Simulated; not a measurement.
The numbers below are computed, except where a source is named.
Exchange energies: the exact (Fock) value of the Kohn-Sham orbitals and density-functional approximations, as 100 (|E| - |E exact|)/|E exact|, negative where the magnitude is too small. Species: S6+ [Ne]; Rh42+ [He] 2s1; In3+ [Kr] 4d10; Rf2+ [Rn] 5f14 7s2; O4+ [He] 2s2. Level of theory: non-relativistic Kohn-Sham, exchange-only B88, spin-polarised, spherical densities, point nucleus (a radial shooting solver on a logarithmic mesh with Libxc functionals). Every spin shell is full or empty, so the densities are truly spherical. Functionals are evaluated on that one density, not self-consistently.

| functional | S6+ | Rh42+ | In3+ | Rf2+ | O4+ |
|---|---|---|---|---|---|
| exact (hartree) | -22.6905 | -32.1105 | -153.122 | -527.408 | -5.94637 |
| LDA | -8.50 | -13.17 | -4.94 | -3.35 | -12.69 |
| RPBE | -0.14 | +0.16 | -0.26 | -0.21 | +0.60 |
| PW86 | +0.27 | +0.30 | -0.22 | -0.44 | +0.75 |
| SOGGA | -3.86 | -5.79 | -2.33 | -1.59 | -5.35 |
| B86b | -0.14 | -0.50 | -0.04 | 0.00 | -0.07 |
| SCAN | +0.30 | -0.26 | +0.16 | 0.00 | -0.36 |
| TASK | -2.41 | -1.98 | -2.23 | -1.63 | -2.97 |
| MVS | -0.20 | -0.45 | +0.07 | +0.04 | -0.63 |

Cost: 5 timed runs behind this took 0.04 to 0.25 s of wall time each (median 0.06 s), on one thread (processor not recorded).
